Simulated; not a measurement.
Ionisation ladder of fermium, from Fm44+ to Fm65+. Each ion is in the ground configuration listed by NIST, and IE = E(next ion) - E(this ion). All-electron calculation, scalar-relativistic Kohn-Sham, LDA (Slater exchange, VWN5 correlation), spin-polarised, spherical densities, finite nucleus; open shells are filled with parallel spins first (spin-orbit coupling, left out, can overturn this in heavy ions); Fermi nuclear charge, rms radius 5.89 fm (estimated from 0.836 A^(1/3) + 0.57 fm). Program: a radial shooting solver on a logarithmic mesh with Libxc functionals.

species,configuration,E (hartree),"IE, Delta-SCF (eV)",<r> HOMO (bohr),"IE, NIST (eV)",kind,error (eV)
Fm44+,[Kr] 4d10 4f10,-33540.4504,2220.9,0.281,2120,theory,+100.9
Fm45+,[Kr] 4d10 4f9,-33458.8353,2298.9,0.278,2210,theory,+88.9
Fm46+,[Kr] 4d10 4f8,-33374.3510,2377.9,0.276,2300,theory,+77.9
Fm47+,[Kr] 4d10 4f7,-33286.9652,2476.5,0.273,2390,theory,+86.5
Fm48+,[Kr] 4d10 4f6,-33195.9566,2558.3,0.271,2490,theory,+68.3
Fm49+,[Kr] 4d10 4f5,-33101.9394,2641.1,0.269,2590,theory,+51.1
Fm50+,[Kr] 4d10 4f4,-33004.8796,2724.8,0.267,2680,theory,+44.8
Fm51+,[Kr] 4d10 4f3,-32904.7440,2809.4,0.265,2760,theory,+49.4
Fm52+,[Kr] 4d10 4f2,-32801.5001,2894.9,0.263,2850,theory,+44.9
Fm53+,[Kr] 4d10 4f1,-32695.1162,2981.1,0.261,2950,theory,+31.1
Fm54+,[Kr] 4d10,-32585.5615,3440.6,0.282,3403,theory,+37.6
Fm55+,[Kr] 4d9,-32459.1203,3520.7,0.280,3480,theory,+40.7
Fm56+,[Kr] 4d8,-32329.7353,3601.2,0.279,3561,theory,+40.2
Fm57+,[Kr] 4d7,-32197.3926,3682.0,0.278,3647,theory,+35.0
Fm58+,[Kr] 4d6,-32062.0809,3763.0,0.276,3730,theory,+33.0
Fm59+,[Kr] 4d5,-31923.7917,3863.8,0.275,3810,theory,+53.8
Fm60+,[Kr] 4d4,-31781.7980,3947.2,0.273,3986,theory,-38.8
Fm61+,[Kr] 4d3,-31636.7426,4030.8,0.272,4070,theory,-39.2
Fm62+,[Kr] 4d2,-31488.6119,4114.8,0.271,4160,theory,-45.2
Fm63+,[Kr] 4d1,-31337.3948,4199.0,0.269,4245,theory,-46.0
Fm64+,[Kr],-31183.0834,4712.8,0.271,4586,theory,+126.8
Fm65+,[Ar] 3d10 4s2 4p5,-31009.8922,4795.6,0.270,4670,theory,+125.6

Reference values: NIST Atomic Spectra Database (exp. = measured, semi-emp. = semi-empirical, theory = theoretical value adopted there). The ionisation energy per charge of the ion left behind rises most, in proportion, at Fm54+ ([Kr] 4d10), from 55.206 to 62.557 eV. Open shells are spherical and high-spin; term and fine-structure splittings are not resolved. Spin-orbit splitting is averaged out at the scalar-relativistic level.

Run times: 23 timed runs behind this needed 0.15 to 0.2 s of wall time each (median 0.19 s), on one thread (processor not recorded).
